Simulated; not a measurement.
Spin states of [SeCl]+ (Cl[Se+]). Each multiplicity (1, 3) was relaxed separately from this start (or a copy with other small noise):

```xyz
2

Se    -0.5898    -0.6035    -0.5740
Cl     0.5898     0.6035     0.5740
```

Charge 1. Energies are electronic, without zero-point terms. Only these multiplicities were tried. The multiplicity alone is fixed; the spatial state is the one that the search reached.

Results with CAM-B3LYP/def2-TZVP (unrestricted):

| state | ΔE (kcal/mol) | <S²> | point group | bonding | Hessian |
|---|---|---|---|---|---|
| broken-symmetry M_S = 0 state | 6.3 | 1.01 | C∞v | same bonds | minimum |
| triplet | 0.0 | 2.01 | C∞v | same bonds | minimum |

- broken-symmetry M_S = 0 state: Bond lengths (Å): Se1–Cl2 2.025.
- triplet: Bonds (Å): Se1–Cl2 2.027.

broken-symmetry M_S = 0 state: With <S²> = 1.01, this M_S = 0 solution mixes singlet and triplet and is not a pure singlet.
